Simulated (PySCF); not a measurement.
# A series of related compounds

GIAO PBE0/pcSseg-1 with x2c-TZVPall-2c (s decontracted) on the heavy atoms, X2C, PBE0-D3(BJ)/def2-SVP geometries, gas phase, PySCF. M is the heaviest atom of each compound, L the lightest kind of atom bonded to it; the spin change is spin–orbit less spin-free X2C; one conformer each, equivalent atoms averaged; a dash stands where the basis or a missing run makes a value unusable.

Known, with spin–orbit coupling:
```csv
compound,M,"σ(M), ppm",L,"σ(L), ppm","spin change at L, ppm","size of Vzz(M), au","ρ(M) less the first compound's, bohr⁻³"
Au(pzH)(SMe),Au,11799,N,-30.8,-22.9,5.16,–
```

Question: Order these by σ(Au) at this level, least shielded first.
A. Au(pzH)I
B. Au(pzH)Cl
C. Au(pzH)(OH)

Answer: C (11851 ppm), B (12245 ppm), A (12868 ppm).

All values:
```csv
compound,M,"σ(M), ppm",L,"σ(L), ppm","spin change at L, ppm","size of Vzz(M), au","ρ(M) less the first compound's, bohr⁻³"
Au(pzH)Cl,Au,12245,N,-7.2,-9.8,4.96,-14.8
Au(pzH)I,Au,12868,N,-26.0,-23.7,4.79,-18.0
Au(pzH)(OH),Au,11851,N,-1.5,+0.5,5.31,+1.4
```

Cost: 8 timed runs behind this (inputs of 11 to 15 atoms) needed 2 to 19 min of wall time each (median 6.4 min), on one thread of Arm Neoverse V1. The hosts were shared with other jobs, which can slow a run.
